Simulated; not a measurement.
Results of a calculation; reference values are marked as such.
Species: No XLVI. Configuration: [Kr] 4d10 4f11. Code: a radial shooting solver on a logarithmic mesh with Libxc functionals. Model: scalar-relativistic Kohn-Sham, SCAN, spin-polarised, spherical densities, finite nucleus; open shells are filled with parallel spins first (spin-orbit coupling, left out, can overturn this in heavy ions); meta-GGA in the generalised Kohn-Sham scheme; Fermi nuclear charge, rms radius 5.9 fm (estimated from 0.836 A^(1/3) + 0.57 fm).

Normalised radial functions P(r) = r R(r), r in bohr:

| r | 4p down | 4f up |
|---|---|---|
| 0.001845 | 0.0454 | 0.0000 |
| 0.002645 | 0.0785 | 0.0000 |
| 0.003791 | 0.1343 | 0.0000 |
| 0.005434 | 0.2250 | 0.0001 |
| 0.007788 | 0.3647 | 0.0003 |
| 0.01116 | 0.5595 | 0.0012 |
| 0.016 | 0.7862 | 0.0041 |
| 0.02293 | 0.9500 | 0.0140 |
| 0.03287 | 0.8559 | 0.0451 |
| 0.04712 | 0.2817 | 0.1332 |
| 0.06753 | -0.7061 | 0.3506 |
| 0.0968 | -1.3438 | 0.7868 |
| 0.1387 | -0.5602 | 1.4287 |
| 0.1989 | 1.3292 | 1.9736 |
| 0.285 | 2.2041 | 1.9067 |
| 0.4086 | 1.2881 | 1.1478 |
| 0.5856 | 0.2859 | 0.3570 |
| 0.8394 | 0.0183 | 0.0424 |

4p down: eigenvalue -3194.6 eV, 2 radial nodes at r = 0.0527, 0.155 bohr, <r> = 0.287 bohr, 90 % of the charge inside 0.411 bohr. 4f up: eigenvalue -2296.0 eV, 0 radial nodes, <r> = 0.274 bohr, 90 % of the charge inside 0.411 bohr.

Run time: the run behind this took 0.21 s on one thread (processor not recorded).
